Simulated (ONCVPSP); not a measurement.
# Plane-wave convergence, ONCV potential for vanadium

| Property | Result |
| --- | --- |
| Element | vanadium (V) |
| Generator | ONCVPSP 4.0.1 |
| Type | optimised norm-conserving Vanderbilt (ONCV) |
| Functional | PBEsol |
| Relativity | scalar-relativistic |
| Frozen core | [Ar] |
| Valence charge | 5 |
| Reference configuration | 3d3 4s2 |
| Partial waves | 4s: rc 2.55 bohr, ncon 4, nbas 8, qcut 2.4 1/bohr, 1 projector; p scattering state at 0.08 Ha: rc 2.45 bohr, ncon 4, nbas 8, qcut 3.6 1/bohr, 3 projectors, debl 1.9 Ha; 3d: rc 1.55 bohr, ncon 4, nbas 9, qcut 7.9 1/bohr, 3 projectors, debl 1.2 Ha |
| Local potential | polynomial inside 1.45 bohr (lpopt 5, dvloc0 0 Ha) |
| Core correction | Teter function fitted to the true core (icmod 2), fcfact 0.75 |

In the p channel the program set the typed energies aside and used 0.050, 1.950, 3.850 Ha.

**Question.** For each optimised wave give the share of its norm inside rc, the residual kinetic energy above qcut (Ha) and the cutoffs (Ha) for errors of 10, 1, 0.1 and 0.01 mHa per electron.

**Answer.**

```csv
wave,norm inside rc,residual KE,10 mHa,1 mHa,0.1 mHa,0.01 mHa
4s,0.289,1.1e-03,1.6,3.0,13.4,25.1
p projector 1,0.223,1.7e-04,0.9,2.5,12.1,33.2
p projector 2,0.166,2.1e-02,13.8,42.0,48.8,71.8
p projector 3,0.146,1.3e-01,17.2,55.4,64.3,90.4
3d,0.655,5.3e-04,24.7,30.0,88.9,132.5
d projector 2,0.172,1.1e-03,25.9,31.6,67.5,143.1
d projector 3,0.112,2.7e-03,27.7,34.0,71.2,183.9
```

The occupied waves need 30 Ha and 89 Ha for 1 and 0.1 mHa. Note: ghosts flagged at negative energy: s at -43.1 eV, p at -18.3 eV (a further GHOST(-) flag falls on a real empty level of the atom); GHOST(+) flags only above 600 eV. A true bound ghost makes a file unfit for plane-wave use. 1 of 4 tests not solved or not reliable.

Time and hardware: the ONCVPSP run behind this took 5.2 s of wall time on one thread (processor not recorded).
